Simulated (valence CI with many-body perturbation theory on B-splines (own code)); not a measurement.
## Ds103+: E2, M1, M2 decay

Computed by configuration interaction combined with many-body perturbation theory (CI+MBPT): five valence electrons over a frozen Dirac-Fock core [He], a basis of 11 s, 11 p, 10 d, 8 f, 5 g, 2 h functions for each j, with the one-electron correlation potential Σ1, the two-electron term Σ2, the three-electron term Σ3, Breit, model QED; selected CI, second order for the rest, scaled by the run's own slope (own B-spline code, finite nucleus).

No measured spectrum was set against this ion. As an estimate, large intervals hold to a few tenths of a per cent, small ones and those within an open d or f shell to about a per cent. Among the levels kept, up to 5000 cm⁻¹ of a level comes from second order outside the variational space, and about a tenth of that is noise between levels of different J, which matters for small intervals.

Lines 1 to 50 of 99 in falling wavelength, among levels below 2641.0 Ry, chosen from the decays that carry over 1 % of a level's rate. Wavelengths and rates use the calculated energies. Electric multipoles are in the length gauge, E1 and E2 with the static RPA response of the core. S is in atomic units (e²a₀⁴ for E2 and M2, e²a₀⁶ for E3), for M1 in squared Bohr magnetons. Weak lines are less certain than strong ones. Lines between different terms over intervals too small for the method are left out, as are lines whose strength nearly cancels. The highest levels of a list are the least certain.

Levels are named by their leading jj configuration (3d3/2^4 stands for four electrons in 3d with j = 3/2), which in mixed levels can hold well under half, so a name can repeat and another be missing. Letters in brackets count levels of one name in rising energy.

| λ vac (Å) | Upper | Lower | Type | A (s⁻¹) | S (a.u.) |
| --- | --- | --- | --- | --- | --- |
| 3.180 | (2s 2p1/2^2 2p3/2 3d5/2) J=9/2 | (2s 2p1/2^2 2p3/2 3s) J=5/2 | E2 | 8.23e+10 | 2.39e-04 |
| 3.173 | (2s^2 2p1/2 2p3/2 3d5/2) J=9/2 | (2s^2 2p1/2 2p3/2 3s) J=5/2 | E2 | 8.33e+10 | 2.39e-04 |
| 2.394 | (2s^2 2p1/2^2 6h11/2) J=11/2 | (2s^2 2p1/2^2 4f7/2) J=7/2 | E2 | 3.74e+12 | 3.15e-03 |
| 2.347 | (2s^2 2p1/2^2 6h9/2) J=9/2 | (2s^2 2p1/2^2 4f5/2) J=5/2 | E2 | 3.61e+12 | 2.30e-03 |
| 1.233 | (2s^2 2p1/2 2p3/2^2) J=3/2 | (2s^2 2p1/2^2 2p3/2) J=3/2 | M1 | 7.84e+12 | 2.18e+00 |
| 1.233 | (2s^2 2p1/2 2p3/2^2) J=3/2 | (2s^2 2p1/2^2 2p3/2) J=3/2 | E2 | 8.80e+10 | 8.96e-07 |
| 1.232 | (2s^2 2p1/2 2p3/2^2) J=5/2 | (2s^2 2p1/2^2 2p3/2) J=3/2 | M1 | 1.29e+12 | 5.38e-01 |
| 1.232 | (2s^2 2p1/2 2p3/2^2) J=5/2 | (2s^2 2p1/2^2 2p3/2) J=3/2 | E2 | 3.04e+11 | 4.61e-06 |
| 1.229 | (2s^2 2p1/2 2p3/2 3p3/2) J=5/2 [a] | (2s^2 2p1/2^2 3p3/2) J=3/2 | M1 | 4.88e+12 | 2.01e+00 |
| 1.228 | (2s^2 2p1/2 2p3/2 3p3/2) J=1/2 [a] | (2s^2 2p1/2^2 3p3/2) J=3/2 | M1 | 3.62e+12 | 4.98e-01 |
| 1.228 | (2s^2 2p1/2 2p3/2 3p3/2) J=3/2 [a] | (2s^2 2p1/2^2 3p3/2) J=3/2 | M1 | 1.89e+12 | 5.18e-01 |
| 1.228 | (2s^2 2p1/2 2p3/2 3p1/2) J=1/2 | (2s^2 2p1/2^2 3p1/2) J=1/2 | M1 | 5.29e+12 | 7.26e-01 |
| 1.228 | (2s^2 2p1/2 2p3/2 3p1/2) J=3/2 [a] | (2s^2 2p1/2^2 3p1/2) J=1/2 | M1 | 3.57e+12 | 9.81e-01 |
| 1.228 | (2s^2 2p1/2 2p3/2 3d5/2) J=7/2 [a] | (2s^2 2p1/2^2 3d5/2) J=5/2 | M1 | 4.71e+12 | 2.58e+00 |
| 1.227 | (2s^2 2p1/2 2p3/2 3d5/2) J=9/2 | (2s^2 2p1/2^2 3d5/2) J=5/2 | E2 | 1.64e+11 | 4.06e-06 |
| 1.225 | (2s^2 2p3/2^3) J=3/2 | (2s^2 2p1/2 2p3/2^2) J=1/2 | M1 | 1.98e+12 | 5.40e-01 |
| 1.222 | (2s^2 2p1/2 2p3/2 3p3/2) J=3/2 [b] | (2s^2 2p1/2^2 3p3/2) J=3/2 | M1 | 3.43e+12 | 9.28e-01 |
| 1.218 | (2s^2 2p1/2 2p3/2^2) J=1/2 | (2s^2 2p1/2^2 2p3/2) J=3/2 | M1 | 4.01e+12 | 5.38e-01 |
| 1.218 | (2s^2 2p1/2 2p3/2^2) J=1/2 | (2s^2 2p1/2^2 2p3/2) J=3/2 | E2 | 2.29e+11 | 1.10e-06 |
| 1.214 | (2s^2 2p1/2 2p3/2 3p1/2) J=3/2 [b] | (2s^2 2p1/2^2 3p1/2) J=1/2 | M1 | 1.78e+12 | 4.70e-01 |
| 1.212 | (2s^2 2p3/2^3) J=3/2 | (2s^2 2p1/2 2p3/2^2) J=5/2 | M1 | 2.05e+12 | 5.40e-01 |
| 1.212 | (2s^2 2p3/2^3) J=3/2 | (2s^2 2p1/2 2p3/2^2) J=5/2 | E2 | 4.91e+11 | 4.58e-06 |
| 1.210 | (2s^2 2p3/2^3) J=3/2 | (2s^2 2p1/2 2p3/2^2) J=3/2 | M1 | 8.10e+12 | 2.13e+00 |
| 1.165 | (2s 2p1/2^2 2p3/2 3d5/2) J=9/2 | (2s^2 2p1/2^2 3d5/2) J=5/2 | M2 | 4.51e+10 | 8.63e-07 |
| 1.153 | (2s^2 2p1/2^2 5g9/2) J=9/2 | (2s^2 2p1/2^2 3d5/2) J=5/2 | E2 | 1.39e+13 | 2.53e-04 |
| 1.127 | (2s^2 2p1/2^2 4f5/2) J=5/2 | (2s^2 2p1/2^2 3p1/2) J=1/2 | E2 | 1.80e+13 | 1.76e-04 |
| 1.095 | (2s^2 2p1/2^2 5g7/2) J=7/2 | (2s^2 2p1/2^2 3d3/2) J=3/2 | E2 | 1.31e+13 | 1.47e-04 |
| 0.9877 | (2s^2 2p1/2^2 6g9/2) J=9/2 | (2s^2 2p1/2^2 3d5/2) J=5/2 | E2 | 1.02e+13 | 8.55e-05 |
| 0.9435 | (2s^2 2p1/2^2 6g7/2) J=7/2 | (2s^2 2p1/2^2 3d3/2) J=3/2 | E2 | 9.75e+12 | 5.20e-05 |
| 0.6672 | (2s^2 2p1/2 2p3/2 3p1/2) J=1/2 | (2s^2 2p1/2 2p3/2^2) J=1/2 | M1 | 1.39e+12 | 3.06e-02 |
| 0.6671 | (2s^2 2p1/2 2p3/2 3p1/2) J=3/2 [a] | (2s^2 2p1/2 2p3/2^2) J=1/2 | E2 | 2.12e+12 | 1.00e-06 |
| 0.6671 | (2s^2 2p1/2 2p3/2 3p1/2) J=3/2 [a] | (2s^2 2p1/2 2p3/2^2) J=1/2 | M1 | 8.03e+11 | 3.53e-02 |
| 0.6669 | (2s^2 2p1/2 2p3/2 3p1/2) J=5/2 | (2s^2 2p1/2 2p3/2^2) J=1/2 | E2 | 4.98e+12 | 3.52e-06 |
| 0.6643 | (2s^2 2p1/2^2 3p1/2) J=1/2 | (2s^2 2p1/2^2 2p3/2) J=3/2 | E2 | 2.55e+13 | 5.89e-06 |
| 0.6643 | (2s^2 2p1/2^2 3p1/2) J=1/2 | (2s^2 2p1/2^2 2p3/2) J=3/2 | M1 | 4.18e+12 | 9.08e-02 |
| 0.6632 | (2s^2 2p1/2 2p3/2 3p1/2) J=1/2 | (2s^2 2p1/2 2p3/2^2) J=5/2 | E2 | 5.15e+12 | 1.18e-06 |
| 0.6631 | (2s^2 2p1/2 2p3/2 3p1/2) J=3/2 [a] | (2s^2 2p1/2 2p3/2^2) J=5/2 | M1 | 2.73e+12 | 1.18e-01 |
| 0.6631 | (2s^2 2p1/2 2p3/2 3p1/2) J=3/2 [a] | (2s^2 2p1/2 2p3/2^2) J=5/2 | E2 | 5.82e+11 | 2.67e-07 |
| 0.6630 | (2s^2 2p1/2 2p3/2 3p1/2) J=5/2 | (2s^2 2p1/2 2p3/2^2) J=5/2 | E2 | 1.44e+13 | 9.85e-06 |
| 0.6630 | (2s^2 2p1/2 2p3/2 3p1/2) J=5/2 | (2s^2 2p1/2 2p3/2^2) J=5/2 | M1 | 1.98e+12 | 1.29e-01 |
| 0.6629 | (2s^2 2p1/2 2p3/2 3p1/2) J=3/2 [b] | (2s^2 2p1/2 2p3/2^2) J=1/2 | E2 | 2.86e+12 | 1.31e-06 |
| 0.6629 | (2s^2 2p1/2 2p3/2 3p1/2) J=3/2 [b] | (2s^2 2p1/2 2p3/2^2) J=1/2 | M1 | 5.73e+11 | 2.47e-02 |
| 0.6628 | (2s^2 2p1/2 2p3/2 3p1/2) J=1/2 | (2s^2 2p1/2 2p3/2^2) J=3/2 | E2 | 7.74e+12 | 1.77e-06 |
| 0.6628 | (2s^2 2p1/2 2p3/2 3p1/2) J=1/2 | (2s^2 2p1/2 2p3/2^2) J=3/2 | M1 | 3.55e+12 | 7.66e-02 |
| 0.6627 | (2s^2 2p1/2 2p3/2 3p1/2) J=3/2 [a] | (2s^2 2p1/2 2p3/2^2) J=3/2 | E2 | 1.45e+13 | 6.61e-06 |
| 0.6625 | (2s^2 2p1/2 2p3/2 3p1/2) J=5/2 | (2s^2 2p1/2 2p3/2^2) J=3/2 | E2 | 3.59e+12 | 2.46e-06 |
| 0.6590 | (2s^2 2p1/2 2p3/2 3p1/2) J=3/2 [b] | (2s^2 2p1/2 2p3/2^2) J=5/2 | E2 | 1.38e+13 | 6.14e-06 |
| 0.6590 | (2s^2 2p1/2 2p3/2 3p1/2) J=3/2 [b] | (2s^2 2p1/2 2p3/2^2) J=5/2 | M1 | 6.44e+11 | 2.73e-02 |
| 0.6586 | (2s^2 2p1/2 2p3/2 3p1/2) J=3/2 [b] | (2s^2 2p1/2 2p3/2^2) J=3/2 | M1 | 1.99e+12 | 8.44e-02 |
| 0.6586 | (2s^2 2p1/2 2p3/2 3p1/2) J=3/2 [b] | (2s^2 2p1/2 2p3/2^2) J=3/2 | E2 | 1.97e+12 | 8.73e-07 |

Cost: the calculation behind this took 87 s on one thread of Arm Neoverse V1. The host was shared with other jobs, which can slow a run.
